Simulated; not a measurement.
`[SiH3][C](=S)[GeH3]` + `C[SiH](O)S` → `C[SiH](S)O[SiH3]` + `S=[CH][GeH3]`  (ligand exchange at the Si–C bond)

Calculated with an electronic-structure code (gas phase, PBE0-D4/def2-TZVP geometries, no zero-point term in ΔE). CCSD(T)/CBS is the MP2 limit (def2-TZVPP, def2-QZVPP) plus CCSD(T) − MP2 in def2-TZVPP, frozen cores. Functionals use def2-TZVPP. B3LYP here is the variant with VWN-RPA as its local correlation; programs differ in this. For Ge outer-core shells are correlated without core-valence functions, which leaves a few kJ/mol of doubt a bond. Scalar relativity is left out up to krypton. One conformer a species, not always the lowest.

(1) Is it downhill or uphill in electronic energy at CCSD(T)/CBS, and by how much? (An estimate is asked.)

(2) What do these levels give: r2SCAN-D4, B3LYP-D4, ωB97M-V, PBE, r2SCAN, B3LYP, MP2/def2-TZVPP, SCS-MP2/def2-TZVPP, CCSD/def2-TZVPP, MP2/def2-QZVPP, SCS-MP2/def2-QZVPP, MP2/CBS(def2)? (Estimate.)

Largest T1 diagnostic among the species: 0.014.

## Answers

(1) The program gave: Downhill: ΔE = -24.8 kcal/mol.

(2) The calculation gave: r2SCAN-D4 -24.4, B3LYP-D4 -25.6, ωB97M-V -25.1, PBE -21.2, r2SCAN -24.3, B3LYP -25.7, MP2/def2-TZVPP -24.7, SCS-MP2/def2-TZVPP -26.0, CCSD/def2-TZVPP -26.1, MP2/def2-QZVPP -24.7, SCS-MP2/def2-QZVPP -26.0, MP2/CBS(def2) -24.5 kcal/mol.

From PBE to PBE0 (25 % exact exchange), in def2-TZVPP and without D4, ΔE moves by −1.9 kcal/mol. In def2-TZVPP, CCSD(T) changes the Hartree–Fock value by +6.3 kcal/mol (the triples alone add +1.2 kcal/mol) and MP2 changes it by +6.6 kcal/mol.

Wall times of runs on species here (7 to 13 atoms): PBE0-D4/def2-TZVPP single point (4 runs), 3.5 to 6.5 s each on 2 to 4 threads; B97M-V/def2-TZVPP single point (2 runs), 11 to 12 s each on 2 threads; MP2/def2-QZVPP single point (4 runs), 23 to 42 s each on 2 to 4 threads; CCSD(T)/def2-TZVPP single point (4 runs), 64 s to 6.6 min each on 2 to 4 threads. They ran on Arm Neoverse V1 or Arm Neoverse V2. The hosts were shared with other jobs. The program was a development build.
